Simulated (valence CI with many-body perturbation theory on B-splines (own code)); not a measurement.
**Which ion has this spectrum?**

A relativistic CI+MBPT calculation for an atom or ion with 49 electrons gives these levels (eV):

```csv
J,Parity,E,g
9/2,odd,0.000,0.79
3/2,odd,6.480,0.76
11/2,odd,9.421,0.97
5/2,odd,10.354,0.78
9/2,odd,13.128,1.00
13/2,odd,14.555,1.03
5/2,odd,15.338,0.96
3/2,odd,15.544,1.35
7/2,odd,15.706,1.01
15/2,odd,17.813,1.06
7/2,odd,18.288,1.06
1/2,odd,20.649,0.28
11/2,odd,20.736,1.06
3/2,odd,20.783,1.07
```

The energies are calculated, and their last digits are not significant.

Which is it?
A. Ra39+
B. Rn37+
C. Fr38+
D. Ac40+

A. Ra39+, ground level (4f5/2^3) J=9/2.

Cost: the run behind this took 2.2 min of wall time on one thread of Intel Xeon at 2.3 GHz. The host was shared with other jobs.
